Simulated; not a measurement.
Reactions of `N[SiH2][SiH2]CO`.

Calculated with an electronic-structure code (gas phase, PBE0-D4/def2-TZVP geometries, no zero-point term in ΔE). CCSD(T)/CBS is the MP2 limit (def2-TZVPP, def2-QZVPP) plus CCSD(T) − MP2 in def2-TZVPP, frozen cores. This one scheme is used for every species. For Ge outer-core shells are correlated without core-valence functions, which leaves a few kJ/mol of doubt a bond. Scalar relativity is left out up to krypton. One conformer a species, not always the lowest.

Order these by ΔE at CCSD(T)/CBS, lowest first. (Estimate.)
A. `N[SiH2][SiH2]CO` + `N=C[SiH2]O` → `OC[SiH2][SiH2]O` + `N=C[SiH2]N`
B. `N[SiH2][SiH2]CO` + `COC=O` → `O=CO[SiH2]CO` + `C[SiH2]N`
C. `N[SiH2][SiH2]CO` + `[NH2][GeH3]` → `N[SiH2][SiH2]N` + `O[CH2][GeH3]`
D. `N[SiH2][SiH2]CO` + `CSBO[SiH3]` → `CS[SiH2][SiH2]N` + `OCBO[SiH3]`
E. `N[SiH2][SiH2]CO` + `N[SiH2][SiH3]` → `N[SiH2][SiH2][SiH3]` + `N[SiH2]CO`
F. `N[SiH2][SiH2]CO` + `[F][GeH3]` → `N[SiH2][SiH2]F` + `O[CH2][GeH3]`

B (-1.89 eV), F (-0.69 eV), C (-0.41 eV), E (-0.28 eV), D (-0.04 eV), A (+0.09 eV).

Largest T1 diagnostic: 0.015, for `COC=O`.

Wall times of runs on species here: PBE0-D4/def2-TZVP vibrational analysis (12 runs), 36 s to 3.7 min each. They ran on 2 to 4 threads of various AMD EPYC, Arm Neoverse and Intel Xeon processors (where recorded). Some shared hosts; development build.
